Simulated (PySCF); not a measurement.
PySCF job for Al(F)(Me)2(NH3) (C2H9AlFN), SMILES N.[CH3][Al]([CH3])[F] (of its parts, which are bonded in the computed structure), neutral, multiplicity 1, PBE-D3(BJ)/def2-SVP. The structure is a stationary point at PBE-D3(BJ)/def2-SVP. A frequency run showed that this geometry is not a minimum. The structure was generated by enumeration; whether it is a known compound was not checked.

```python
import numpy as np
from pyscf import gto, scf, dft, df
from pyscf.hessian import thermo

mol = gto.M(
    atom='''
    Al   -0.14319123    0.16074410    0.14718700
    F     0.52766966    1.68017424   -0.27009847
    C     0.38266674   -0.52541425    1.92462911
    H    -0.16515942    0.00333833    2.73454759
    H     1.46454738   -0.37931584    2.13594156
    H     0.16141847   -1.60728702    2.05878425
    C    -1.91979760   -0.21534010   -0.63288224
    H    -2.71982332    0.33123375   -0.08805035
    H    -2.19688180   -1.29174901   -0.58829006
    H    -1.99560110    0.10303161   -1.69564041
    N     1.10785920   -0.93730194   -1.10906557
    H     1.00545562   -1.95766086   -1.01632492
    H     2.09341191   -0.70815718   -0.91450245
    H     0.93286222   -0.69903578   -2.09603244
    ''',
    basis='def2-SVP',
    charge=0,
    spin=0,
    max_memory=1600,
    verbose=3,
)
mf = dft.RKS(mol, xc='pbe').density_fit(auxbasis='def2-universal-jkfit')
mf.disp = 'd3bj'
mf.grids.level = 3
mf.conv_tol = 1e-11
mf.max_cycle = 100
mf.kernel()

# [left out here: the lines that compute and print the analytic Hessian (its translational invariance restored by hand, since the grid's response is missing), thermochemistry and intensities]
```

Program output:

```
converged SCF energy = -478.109878082795

WARN: DFTD3 does not support analytical Hessian, using finite difference


WARN: Mole.unit (angstrom) is changed to Bohr

Mode                                 0                   1                   2
Irrep
Freq [cm^-1]                      -37.6725             98.5402            104.9840
Reduced mass [au]                   1.0234              1.0327              1.0387
Force const [Dyne/A]               -0.0009              0.0059              0.0067
Char temp [K]                     -54.2024            141.7774            151.0486
Normal mode                   x     y     z       x     y     z       x     y     z
       0  Al                -0.01 -0.00 -0.00   -0.00 -0.00 -0.00   -0.00 -0.01  0.00
       1   F                 0.01 -0.01  0.01   -0.00 -0.00 -0.01   -0.02  0.01  0.02
       2   C                -0.01 -0.01 -0.00    0.01 -0.02 -0.01    0.02 -0.01 -0.01
       3   H                 0.03  0.04 -0.00   -0.29 -0.33 -0.01    0.31  0.25  0.02
       4   H                 0.00 -0.07 -0.03   -0.07  0.33  0.14    0.09 -0.35 -0.17
       5   H                -0.08  0.01  0.02    0.37 -0.12 -0.18   -0.32  0.07  0.13
       6   C                -0.01  0.02 -0.01   -0.01  0.03  0.02    0.00 -0.01 -0.01
       7   H                -0.01 -0.03  0.03    0.05  0.34 -0.20    0.05  0.32 -0.28
       8   H                 0.01  0.01 -0.06   -0.20  0.09  0.35   -0.18  0.06  0.35
       9   H                -0.02  0.07  0.01    0.09 -0.30 -0.09    0.14 -0.37 -0.13
      10   N                 0.01  0.01  0.00    0.01  0.00  0.01    0.01  0.02 -0.00
      11   H                 0.42  0.00  0.39    0.08  0.00  0.07    0.02  0.02 -0.01
      12   H                -0.03  0.45 -0.35    0.00  0.07 -0.03    0.01  0.03  0.01
      13   H                -0.35 -0.41 -0.04   -0.03 -0.06 -0.00    0.02  0.03 -0.00
Mode                                 3                   4                   5
Irrep
Freq [cm^-1]                      127.2473            130.6554            163.4385
Reduced mass [au]                   2.7177              2.4771              2.4945
Force const [Dyne/A]                0.0259              0.0249              0.0393
Char temp [K]                     183.0805            187.9840            235.1517
Normal mode                   x     y     z       x     y     z       x     y     z
       0  Al                -0.01  0.02  0.00    0.02  0.00  0.03    0.04  0.07 -0.03
       1   F                -0.06  0.06  0.05    0.03  0.01  0.06    0.02  0.08 -0.00
       2   C                 0.11 -0.02 -0.05   -0.01  0.07  0.06   -0.08 -0.07 -0.05
       3   H                 0.17 -0.08  0.03   -0.08  0.08  0.00   -0.10 -0.11 -0.03
       4   H                 0.12  0.02 -0.15   -0.03  0.14  0.10   -0.08 -0.19  0.07
       5   H                 0.18 -0.04 -0.07    0.04  0.06  0.10   -0.19 -0.06 -0.18
       6   C                 0.03  0.02 -0.09    0.07 -0.07 -0.06    0.03 -0.08  0.07
       7   H                -0.02 -0.00 -0.13   -0.00 -0.05 -0.19    0.01 -0.12  0.09
       8   H                 0.03  0.02 -0.16    0.10 -0.07 -0.00    0.15 -0.11  0.20
       9   H                 0.11  0.07 -0.08    0.16 -0.16 -0.10   -0.10 -0.19  0.05
      10   N                -0.04 -0.09  0.07   -0.11 -0.01 -0.09   -0.02 -0.04  0.01
      11   H                -0.13 -0.07  0.21   -0.14 -0.00 -0.10   -0.12 -0.02  0.13
      12   H                -0.02 -0.15  0.05   -0.06 -0.06 -0.26    0.01 -0.12 -0.03
      13   H                -0.01 -0.21  0.04   -0.27  0.02 -0.06   -0.02 -0.14 -0.01
Mode                                 6                   7                   8
Irrep
Freq [cm^-1]                      201.9314            209.6534            395.7877
Reduced mass [au]                   3.2278              3.9029              4.2954
Force const [Dyne/A]                0.0775              0.1011              0.3964
Char temp [K]                     290.5344            301.6446            569.4504
Normal mode                   x     y     z       x     y     z       x     y     z
       0  Al                -0.05  0.05  0.05   -0.05  0.01 -0.06   -0.06  0.06  0.06
       1   F                 0.08 -0.04 -0.07    0.10 -0.01  0.11    0.01  0.01 -0.00
       2   C                 0.03 -0.05 -0.01    0.02  0.07 -0.06   -0.00  0.00  0.03
       3   H                 0.12 -0.17  0.12    0.05  0.10 -0.06    0.05 -0.07  0.12
       4   H                 0.06 -0.08 -0.11    0.03  0.17 -0.15    0.01 -0.02 -0.04
       5   H                 0.06 -0.07 -0.14    0.11  0.06  0.04    0.01 -0.01 -0.06
       6   C                 0.00 -0.05 -0.04   -0.07 -0.06  0.01   -0.03  0.01  0.00
       7   H                -0.13 -0.14 -0.15   -0.07 -0.09  0.04   -0.12 -0.05 -0.07
       8   H                 0.13 -0.09 -0.04    0.02 -0.08  0.10    0.06 -0.02 -0.00
       9   H                 0.09 -0.10 -0.06   -0.18 -0.14 -0.01    0.03 -0.03 -0.01
[...]
       6   C                 0.00  0.04 -0.02   -0.00  0.00  0.00   -0.00  0.00  0.00
       7   H                -0.02 -0.36  0.34    0.01  0.01 -0.01    0.00 -0.01  0.01
       8   H                -0.27  0.10  0.04    0.01 -0.00 -0.01   -0.01  0.00 -0.00
       9   H                 0.28 -0.25 -0.11   -0.01 -0.00  0.00    0.01 -0.01 -0.01
      10   N                -0.00 -0.00  0.00    0.04 -0.01  0.04    0.03  0.05 -0.02
      11   H                -0.01 -0.00  0.00   -0.53  0.00 -0.49    0.16 -0.00 -0.28
      12   H                -0.00  0.03 -0.02   -0.06  0.49 -0.09   -0.01 -0.32  0.52
      13   H                 0.02  0.02  0.00    0.03 -0.40 -0.06   -0.53 -0.42 -0.02
Mode                                27                  28                  29
Irrep
Freq [cm^-1]                     2948.4651           2950.1358           3037.2202
Reduced mass [au]                   1.0376              1.0374              1.0998
Force const [Dyne/A]                5.3147              5.3197              5.9773
Char temp [K]                    4242.1848           4244.5886           4369.8836
Normal mode                   x     y     z       x     y     z       x     y     z
       0  Al                 0.00 -0.00  0.00    0.00  0.00 -0.00    0.00 -0.00  0.00
       1   F                -0.00  0.00 -0.00   -0.00 -0.00  0.00   -0.00  0.00 -0.00
       2   C                -0.01  0.01 -0.03    0.01 -0.02  0.03    0.03  0.05  0.01
       3   H                -0.18  0.17  0.24    0.19 -0.19 -0.26    0.10 -0.08 -0.14
       4   H                 0.38  0.06  0.06   -0.42 -0.06 -0.07   -0.33 -0.04 -0.06
       5   H                -0.09 -0.40  0.04    0.09  0.43 -0.04   -0.09 -0.47  0.06
       6   C                -0.03 -0.01 -0.02   -0.03 -0.01 -0.01    0.00 -0.06  0.02
       7   H                 0.26 -0.19 -0.19    0.24 -0.18 -0.18   -0.15  0.09  0.11
       8   H                 0.10  0.43 -0.02    0.09  0.39 -0.02    0.14  0.54 -0.02
       9   H                 0.01 -0.13  0.41    0.01 -0.12  0.38   -0.03  0.11 -0.39
      10   N                -0.00  0.00 -0.00   -0.00  0.00  0.00   -0.00  0.00 -0.00
      11   H                -0.00 -0.00 -0.00   -0.00 -0.00  0.00   -0.00 -0.00 -0.00
      12   H                 0.00  0.00  0.00   -0.00 -0.00  0.00   -0.00  0.00  0.00
      13   H                 0.00 -0.00  0.00   -0.00  0.00  0.00    0.00 -0.00 -0.00
Mode                                30                  31                  32
Irrep
Freq [cm^-1]                     3038.1260           3042.7058           3043.1084
Reduced mass [au]                   1.0996              1.0986              1.0982
Force const [Dyne/A]                5.9800              5.9923              5.9919
Char temp [K]                    4371.1869           4377.7761           4378.3554
Normal mode                   x     y     z       x     y     z       x     y     z
       0  Al                -0.00 -0.00  0.00    0.00 -0.00  0.00    0.00 -0.00 -0.00
       1   F                 0.00  0.00 -0.00   -0.00  0.00 -0.00   -0.00  0.00  0.00
       2   C                -0.03 -0.05 -0.01    0.05 -0.02 -0.02    0.05 -0.03 -0.03
       3   H                -0.10  0.07  0.13   -0.25  0.25  0.39   -0.27  0.27  0.41
       4   H                 0.41  0.05  0.08   -0.38 -0.06 -0.08   -0.36 -0.06 -0.08
       5   H                 0.11  0.54 -0.07    0.02  0.06 -0.01    0.03  0.11 -0.02
       6   C                -0.00 -0.05  0.03   -0.03  0.02  0.05    0.03 -0.02 -0.05
       7   H                -0.10  0.05  0.07    0.40 -0.27 -0.27   -0.40  0.27  0.26
       8   H                 0.12  0.46 -0.01   -0.03 -0.08  0.01    0.04  0.12 -0.02
       9   H                -0.03  0.10 -0.37   -0.03  0.12 -0.37    0.03 -0.11  0.33
      10   N                -0.00  0.00  0.00    0.00 -0.00  0.00   -0.00  0.00  0.00
      11   H                -0.00 -0.00  0.00    0.00  0.00  0.00   -0.00 -0.00  0.00
      12   H                 0.00  0.00 -0.00   -0.00 -0.00  0.00    0.00  0.00  0.00
      13   H                 0.00  0.00 -0.00    0.00  0.00 -0.00   -0.00  0.00 -0.00
Mode                                33                  34                  35
Irrep
Freq [cm^-1]                     3377.9817           3498.3997           3505.5447
Reduced mass [au]                   1.0290              1.0907              1.0908
Force const [Dyne/A]                6.9179              7.8647              7.8978
Char temp [K]                    4860.1636           5033.4182           5043.6983
Normal mode                   x     y     z       x     y     z       x     y     z
       0  Al                 0.00 -0.00 -0.00    0.00 -0.00  0.00    0.00  0.00 -0.00
       1   F                -0.00  0.00  0.00   -0.00  0.00 -0.00   -0.00 -0.00  0.00
       2   C                -0.00 -0.00  0.00   -0.00  0.00 -0.00    0.00 -0.00 -0.00
       3   H                -0.00  0.00  0.00    0.00 -0.00  0.00   -0.00  0.00  0.00
       4   H                -0.00 -0.00 -0.00    0.00  0.00 -0.00   -0.00 -0.00  0.00
       5   H                 0.00  0.00 -0.00   -0.00 -0.00  0.00    0.00  0.00 -0.00
       6   C                -0.00 -0.00  0.00   -0.00 -0.00 -0.00    0.00 -0.00 -0.00
       7   H                -0.00  0.00  0.00    0.00  0.00  0.00   -0.00  0.00  0.00
       8   H                 0.00  0.00 -0.00    0.00  0.00 -0.00   -0.00  0.00 -0.00
       9   H                 0.00  0.00 -0.00   -0.00 -0.00  0.00    0.00  0.00 -0.00
      10   N                 0.03 -0.02 -0.02    0.05  0.00  0.05    0.03  0.07 -0.03
      11   H                 0.07  0.54 -0.07    0.01 -0.01  0.01   -0.08 -0.78  0.07
      12   H                -0.55 -0.14 -0.13   -0.65 -0.16 -0.12   -0.35 -0.07 -0.08
      13   H                 0.12 -0.15  0.54   -0.11  0.16 -0.64    0.07 -0.08  0.37
temperature 298.1500 [K]
pressure 101325.00 [Pa]
Rotational constants [GHz] 3.02205 2.82961 2.66870
Symmetry number 1
Zero-point energy (ZPE) 0.10881 [Eh]   285674.880 [J/mol]
                           tot       elec      trans        rot        vib
Entropy [J/mol/K]       380.711      0.000    165.286    113.160    102.265
Cv [J/mol/K]            128.578      0.000     12.472     12.472    103.635
Cp [J/mol/K]            136.893      0.000     20.786     12.472    103.635
Internal energy [J/mol]                      3718.434   3718.434 302223.608
Internal energy [Eh]   -477.99193  -478.10988
Enthalpy [J/mol]                             6197.391   3718.434 302223.608
Enthalpy [Eh]          -477.99099
Gibbs free energy [J/mol]                  -43082.585 -30020.146 271733.211
Gibbs free energy [Eh] -478.03422
mode   freq/cm-1   IR/(km/mol)
   1      -37.67         0.064
   2       98.54         0.069
   3      104.98         0.150
   4      127.25         6.002
   5      130.66         6.162
   6      163.44         0.543
   7      201.93        22.184
   8      209.65         7.122
   9      395.79         8.500
  10      503.12         2.126
  11      526.81         1.465
  12      581.36        30.283
  13      582.00         3.846
  14      620.07         1.453
  15      667.62        18.044
  16      676.40       123.427
  17      714.16       201.369
  18      815.95       172.246
  19     1167.18        66.136
  20     1169.32        43.136
  21     1177.39       107.426
  22     1376.78         0.986
  23     1385.01         0.535
  24     1386.69         0.044
  25     1391.97         1.473
  26     1570.08        18.451
  27     1575.26        24.219
  28     2948.47        16.312
  29     2950.14         3.850
  30     3037.22         7.622
  31     3038.13        34.038
  32     3042.71         4.615
  33     3043.11        24.593
  34     3377.98        10.277
  35     3498.40        33.409
  36     3505.54        33.917
max |gradient| / (hartree/bohr): 0.00020048994210133486
APT charges: [ 1.4975 -0.6671 -0.4351  0.0093 -0.0198 -0.0079 -0.4348  0.0095 -0.0077
 -0.0202 -0.4887  0.1909  0.1877  0.1862]
```

Self-consistency was reached. The end point has an imaginary mode, so it is no minimum.

Cost: very roughly 4 core-minutes.
